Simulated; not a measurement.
The mendelevium ion Md48+, 53 electrons, occupied as [Kr] 4d10 4f7 (the NIST ground configuration).

Method: Dirac Kohn-Sham, PBEsol, spin-unpolarised, spherical densities, finite nucleus; open shells are shared between the two j in proportion to 2j + 1; Fermi nuclear charge, rms radius 5.89 fm (estimated from 0.836 A^(1/3) + 0.57 fm); computed with a radial shooting solver on a logarithmic mesh with Libxc functionals.

Energy parts (eV):
total: -934252.13
kinetic: 1221111.74
electron-nucleus: -2361966.73
Hartree: 219510.02
exchange-correlation: -12907.16

Orbitals (lengths in bohr, moments of r in powers of bohr; r(max) is where P^2 peaks):
\begin{tabular}{lrrrrr}
orbital & occ. & eigenvalue (eV) & r(max) & <r^4> & <r^2> \\ \hline
1s1/2 & 2 & -147870.4 & 0.006781 & 1.174e-07 & 0.0001991 \\
2s1/2 & 2 & -30366.77 & 0.04184 & 0.00001510 & 0.002881 \\
2p1/2 & 2 & -29499.74 & 0.02891 & 8.316e-06 & 0.001933 \\
2p3/2 & 4 & -23340.30 & 0.03909 & 0.00001877 & 0.003086 \\
3s1/2 & 2 & -9425.413 & 0.1186 & 0.0005266 & 0.01859 \\
3p1/2 & 2 & -9021.422 & 0.1090 & 0.0004359 & 0.01649 \\
3p3/2 & 4 & -7553.522 & 0.1288 & 0.0007775 & 0.02233 \\
3d3/2 & 4 & -6922.537 & 0.09821 & 0.0004770 & 0.01653 \\
3d5/2 & 6 & -6641.702 & 0.1033 & 0.0005582 & 0.01804 \\
4s1/2 & 2 & -3905.251 & 0.2584 & 0.008948 & 0.07963 \\
4p1/2 & 2 & -3717.397 & 0.2528 & 0.008680 & 0.07763 \\
4p3/2 & 4 & -3276.475 & 0.2871 & 0.01376 & 0.09842 \\
4d3/2 & 4 & -2983.780 & 0.2716 & 0.01269 & 0.09252 \\
4d5/2 & 6 & -2901.619 & 0.2807 & 0.01423 & 0.09823 \\
4f5/2 & 3 & -2534.260 & 0.2279 & 0.01055 & 0.08129 \\
4f7/2 & 4 & -2509.274 & 0.2315 & 0.01110 & 0.08359 \\
\end{tabular}

The highest occupied level is 4f7/2 at -2509.3 eV. The electron density at the nucleus is 1.323e+07 e/bohr^3. For comparison, the ionisation energy in NIST's Atomic Spectra Database is 2480 eV (theoretical). In exact Kohn-Sham theory the highest level is minus the ionisation energy, but local and semilocal functionals leave it too shallow, through self-interaction and a potential that decays too fast; potentials with the right tail come closer. The density falls to 0.001 e/bohr^3 at r = 0.87 bohr.

Beside tabulated values, note that spin-unpolarised runs miss the spin-polarisation part of the exchange energy of open shells.

Time and hardware: the run behind this took 0.12 s on one thread (processor not recorded).
